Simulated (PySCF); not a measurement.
All values below come from PBE-D3(BJ)/def2-TZVP // B3LYP-D3(BJ)/def2-SVP (PySCF). All species are isolated molecules in the gas phase. One relaxed conformer stands for a flexible species; it need not be the lowest. Excitations are Tamm–Dancoff values on a coarser integration grid. The basis has no diffuse functions, so Rydberg states are missing or too high.

Reference species (SMILES): `C=C(S)c1cccc([SiH3])c1` (C–C–S–H torsion 11°, S–C–C–C torsion 39°) (neutral, multiplicity 1).

```json
{
 "T1 excitation (TDA)": "3.01 eV",
 "LUMO": "-2.06 eV",
 "HOMO": "-5.45 eV"
}
```

After one change: the T1 excitation (TDA) drops by 0.11 eV; the LUMO drops by 0.15 eV; the HOMO is nearly the same.

Task: Which change was made? The new species is one of these.
(A) `C=C(S)c1ccccc1[SiH3]` (C–C–S–H torsion 8°, S–C–C–C torsion 60°)
(B) `C=C(S)c1ccc([SiH3])cc1` (C–C–S–H torsion -11°, S–C–C–C torsion -38°)
(C) `C=C([SiH3])c1ccccc1S` (Si–C–C–C torsion -98°, C–C–S–H torsion 22°)

Result: B, `C=C(S)c1ccc([SiH3])cc1` (C–C–S–H torsion -11°, S–C–C–C torsion -38°)
